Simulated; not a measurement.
Values are calculated unless marked as measured or tabulated.
Species: Cm57+. Configuration: [Kr] 4d3. Code: a radial shooting solver on a logarithmic mesh with Libxc functionals. Model: Dirac Kohn-Sham, exchange-only PBE, spin-unpolarised, spherical densities, finite nucleus; open shells fill j = l - 1/2 first; Fermi nuclear charge, rms radius 5.8153 fm.

Unscreened Slater integrals over Kohn-Sham orbitals (hartree). Large and small components are both included. Empty in this configuration: 4d5/2.

| integral | value |
|---|---|
| F0(4d3/2,4d3/2) | 3.1623 |
| F2(4d3/2,4d3/2) | 1.5927 |
| F0(4d3/2,4p3/2) | 3.0790 |
| F2(4d3/2,4p3/2) | 1.5487 |
| G1(4d3/2,4p3/2) | 1.8489 |
| G3(4d3/2,4p3/2) | 1.1996 |
| F0(4d3/2,4p1/2) | 3.2331 |
| G1(4d3/2,4p1/2) | 2.0607 |
| F0(4d3/2,4s1/2) | 3.2019 |
| G2(4d3/2,4s1/2) | 1.5689 |
| F0(4d3/2,4d5/2) | 3.1212 |
| F2(4d3/2,4d5/2) | 1.5742 |
| G2(4d3/2,4d5/2) | 1.5579 |
| G4(4d3/2,4d5/2) | 1.0633 |
| F0(4p3/2,4p3/2) | 3.0155 |
| F2(4p3/2,4p3/2) | 1.5518 |
| F0(4p3/2,4p1/2) | 3.1521 |
| G2(4p3/2,4p1/2) | 1.5131 |
| F0(4p3/2,4s1/2) | 3.1248 |
| G1(4p3/2,4s1/2) | 2.0305 |
| F0(4p3/2,4d5/2) | 3.0425 |
| F2(4p3/2,4d5/2) | 1.5399 |
| G1(4p3/2,4d5/2) | 1.8773 |
| G3(4p3/2,4d5/2) | 1.2125 |
| F0(4p1/2,4p1/2) | 3.3220 |
| F0(4p1/2,4s1/2) | 3.2859 |
| G1(4p1/2,4s1/2) | 2.1610 |
| F0(4p1/2,4d5/2) | 3.1885 |
| G3(4p1/2,4d5/2) | 1.2762 |
| F0(4s1/2,4s1/2) | 3.2547 |
| F0(4s1/2,4d5/2) | 3.1595 |
| G2(4s1/2,4d5/2) | 1.5547 |
| F0(4d5/2,4d5/2) | 3.0825 |
| F2(4d5/2,4d5/2) | 1.5598 |
| F4(4d5/2,4d5/2) | 1.0639 |

The run behind this took 0.09 s of wall time on one thread (processor not recorded).
